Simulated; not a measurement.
Reaction (substitution at a C–Zn bond): `C[CH](F)[ZnH]` + `C#CO` → `C#COC(C)F` + `[ZnH2]`

Isolated molecules relaxed with PBE0-D4/def2-TZVP; ΔE leaves out vibrations. CCSD(T)/CBS adds triple-zeta CCSD(T) − MP2 to the extrapolated MP2 energy (def2 sets, frozen cores). This one scheme is used for every species. DFT in def2-TZVPP. B3LYP here is the variant with VWN-RPA as its local correlation; programs differ in this. Scalar relativity is left out up to krypton. Each species was taken in one conformer, which may not be the lowest.

**Question.** Is it downhill or uphill in electronic energy at CCSD(T)/CBS, and by how much? (Best estimate.)

**Answer.** Computed: Nearly level: ΔE = +2.2 kJ/mol.

**Question.** What do these levels give: r2SCAN-D4, B3LYP-D4, ωB97M-V, B2PLYP, PBE, r2SCAN, MP2/def2-TZVPP, CCSD(T)/def2-TZVPP, HF/def2-QZVPP, MP2/def2-QZVPP, SCS-MP2/def2-QZVPP, MP2/CBS(def2)? (An estimate is asked.)

**Answer.** The program gave: r2SCAN-D4 -5.3, B3LYP-D4 -2.1, ωB97M-V -4.6, B2PLYP -1.0, PBE 6.0, r2SCAN -4.3, MP2/def2-TZVPP -1.2, CCSD(T)/def2-TZVPP -5.2, HF/def2-QZVPP -21.9, MP2/def2-QZVPP 3.2, SCS-MP2/def2-QZVPP 0.2, MP2/CBS(def2) 6.2 kJ/mol.

Largest T1 diagnostic among the species: 0.016.

In def2-TZVPP, CCSD(T) changes the Hartree–Fock value by +17.3 kJ/mol (the triples alone add +0.3 kJ/mol) and MP2 changes it by +21.2 kJ/mol. From PBE to PBE0 (25 % exact exchange), in def2-TZVPP and without D4, ΔE moves by −6.1 kJ/mol.

Wall-clock times of runs on species here (3 to 11 atoms): PBE0-D4/def2-TZVPP single point (4 runs), 0.45 to 2.6 s each on 2 to 4 threads; CCSD(T)/def2-TZVPP single point (2 runs), 2.7 s to 2.8 min each on 4 threads. They ran on AMD EPYC 7R43 or Arm Neoverse V2 (where recorded). Some hosts were shared, so the times are rough. The program was a development build.
